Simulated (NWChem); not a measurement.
C3H11AlO; SMILES of its parts O.[CH3][Al]([CH3])[CH3]

```xyz
16

Al    -0.0111    -0.0004    -0.2326
C      1.9748    -0.0108    -0.2417
H      2.3475    -0.0146    -1.2820
H      2.4173    -0.9020     0.2384
H      2.4267     0.8776     0.2351
C     -0.9210    -1.7032    -0.6631
H     -0.4828    -2.5820    -0.1570
H     -0.8492    -1.9133    -1.7453
H     -1.9975    -1.6855    -0.4211
C     -0.9032     1.7082    -0.6772
H     -0.4561     2.5864    -0.1778
H     -1.9799     1.7035    -0.4355
H     -0.8287     1.9090    -1.7609
O     -0.3358     0.0092     1.8023
H      0.0248     0.7830     2.2552
H      0.0138    -0.7666     2.2605
```
Atoms are numbered in this order, from 1.

This is a stationary point of PBE0/def2-SVP (NWChem), point group Cs. 

Question: Is it a minimum? If not, what does it relax to?

Answer: No. It has an imaginary frequency of 94i cm⁻¹. Following that mode (on a finer grid) lowers the energy by 0.3 kcal/mol and ends, with real frequencies alone, at point group Cs:
```xyz
16

Al     0.0282    -0.0571    -0.2407
C      2.0138    -0.0798    -0.2347
H      2.3944    -0.1182    -1.2712
H      2.4438    -0.9640     0.2700
H      2.4714     0.8174     0.2196
C     -0.9138    -1.7082    -0.7674
H     -0.4804    -2.6120    -0.3058
H     -0.8597    -1.8594    -1.8603
H     -1.9863    -1.6886    -0.5080
C     -0.8601     1.6800    -0.6106
H     -0.3558     2.5488    -0.1505
H     -1.9206     1.7086    -0.3006
H     -0.8656     1.8777    -1.6977
O     -0.2163    -0.0183     1.8097
H     -0.6762     0.7841     2.0906
H      0.6377    -0.0202     2.2624
```
